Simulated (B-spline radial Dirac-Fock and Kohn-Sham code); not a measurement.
Kohn-Sham estimates against Dirac-Fock for the levels of Es¹³⁺

System: einsteinium as Es¹³⁺, configuration 1s2 2s2 2p6 3s2 3p6 3d10 4s2 4p6 4d10 4f14 5s2 5p6 5d10 5f4 6s2 6p2.

The density-functional columns are spherical, spin-unpolarised Dirac-Kohn-Sham results without Breit or QED terms: −ε is minus the orbital energy of the initial state and ΔSCF the difference of two total energies. The reference in the last column comes from Dirac-Fock ΔSCF + Breit + QED. All numbers are from a radial atomic solver, in eV; a selection of levels is shown. The Kohn-Sham columns are given as differences from the reference. For the 1s level of heavy atoms much of the gap between ΔSCF and the reference is the Breit and QED part, -956.0 eV here; for other levels the error of the functional can be larger.

```csv
level,LDA −ε − DF,LDA ΔSCF − DF,Dirac-Fock
K,+80.9,+961.1,138651.4
L1,-191.7,-14.9,27052.2
L2,-102.4,+130.4,26123.9
L3,-164.2,+8.3,20642.8
M1,-132.2,-74.3,7250.1
M2,-103.5,-40.6,6827.9
M3,-107.6,-54.5,5530.5
M4,-81.8,-18.5,4880.2
M5,-85.7,-25.5,4631.9
N1,-82.2,-53.6,2147.3
N2,-70.0,-41.1,1951.9
N3,-68.3,-42.3,1597.7
N4,-52.7,-26.2,1291.0
N5,-52.4,-26.7,1227.7
N6,-30.1,-2.9,821.9
N7,-30.6,-3.8,805.0
O1,-34.8,-18.2,689.7
O2,-27.8,-11.5,606.5
O3,-29.1,-14.1,514.3
O4,-16.4,-2.2,388.1
O5,-16.6,-2.7,373.7
"O6,7",-9.4,+2.8,234.1
P1,-6.3,+3.7,271.1
"P2,3",-6.2,+2.6,225.9
```

Values without a named source are computed, but for edge energies of neutral atoms, which are taken from tables.
